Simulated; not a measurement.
Consider the redistribution: `C[S][GaH][Cl]` + `OC(F)[SiH3]` → `[F][GaH][Cl]` + `CSC(O)[SiH3]`.

Isolated molecules relaxed with PBE0-D4/def2-TZVP; ΔE leaves out vibrations. CBS: MP2 limit from def2 TZ/QZ plus the TZ coupled-cluster correction, frozen cores. Functionals use def2-TZVPP. For Ga outer-core shells are correlated without core-valence functions, which leaves a few kJ/mol of doubt a bond. Scalar relativity is left out up to krypton. Each species was taken in one conformer, which may not be the lowest.

`C[S][GaH][Cl]`:

Cartesian coordinates in Å:
```
C -0.864 0.962 0.530
S 0.674 1.085 -0.432
Ga 1.241 -0.986 -0.780
Cl -0.026 -2.487 0.099
H -0.953 -0.007 1.018
H -0.838 1.748 1.284
H -1.717 1.118 -0.127
H 2.483 -1.433 -1.592
```

`OC(F)[SiH3]`:

```xyz
9

O     0.066   -0.781    1.428
C    -0.590   -0.183    0.376
F    -1.393   -1.120   -0.281
Si    0.705    0.490   -0.861
H    -0.564   -0.992    2.125
H    -1.286    0.595    0.719
H     1.594   -0.621   -1.276
H    -0.017    1.046   -2.032
H     1.485    1.565   -0.198
```

`[F][GaH][Cl]`:

```xyz
4

F     1.370   -0.900   -0.530
Ga   -0.056    0.028   -0.146
Cl   -0.338    0.315    1.937
H    -0.977    0.557   -1.262
```

`CSC(O)[SiH3]`:

```xyz
13

C     2.026    0.951    0.812
S     0.510    0.093    1.268
C    -0.271   -0.062   -0.326
O    -0.725    1.211   -0.772
Si   -1.692   -1.316   -0.149
H     1.790    1.896    0.324
H     2.647    0.333    0.162
H     2.569    1.152    1.736
H     0.479   -0.466   -1.022
H    -1.124    1.100   -1.641
H    -2.540   -1.183   -1.367
H    -2.507   -1.007    1.051
H    -1.162   -2.702   -0.075
```

| level | ΔE (kJ/mol) | difference from CCSD(T)/CBS |
| --- | --- | --- |
| ωB97M-V | -11.6 | 2.6 |
| PBE | -5.7 | 8.5 |
| HF/def2-TZVPP | -2.4 | 11.8 |
| CCSD(T)/def2-TZVPP | -14.9 | -0.7 |
| HF/def2-QZVPP | -6.4 | 7.8 |
| MP2/def2-QZVPP | -25.2 | -11.0 |
| SCS-MP2/def2-QZVPP | -23.1 | -8.9 |
| HF/CBS(def2) | -7.0 | 7.2 |
| MP2/CBS(def2) | -23.5 | -9.3 |
| CCSD/CBS(def2) | -12.9 | 1.3 |
| CCSD(T)/CBS | -14.2 | 0 |

Largest T1 diagnostic among the species: 0.013.

In def2-TZVPP, CCSD(T) changes the Hartree–Fock value by −12.5 kJ/mol (the triples alone add −1.3 kJ/mol) and MP2 changes it by −21.7 kJ/mol.

CCSD(T)/CBS has its own doubt, a few kJ/mol and more with outer-core shells, so smaller differences from it don't rank the levels.

Wall-clock times of runs on species here (4 to 13 atoms): PBE0-D4/def2-TZVPP single point (4 runs), 2 to 3.3 s each; B97M-V/def2-TZVPP single point (3 runs), 4.4 to 11 s each; wB97M-V/def2-TZVPP single point (4 runs), 7.5 to 13 s each; PBE0-D4/def2-TZVP relaxation (4 runs), 11 to 36 s each; CCSD(T)/def2-TZVPP single point (4 runs), 19 s to 3.7 min each; PBE0-D4/def2-TZVP vibrational analysis (3 runs), 40 s to 2.2 min each. They ran on 2 to 4 threads of Arm Neoverse V1 or Arm Neoverse V2 (where recorded). Some hosts were shared, so the times are rough. The program was a development build.
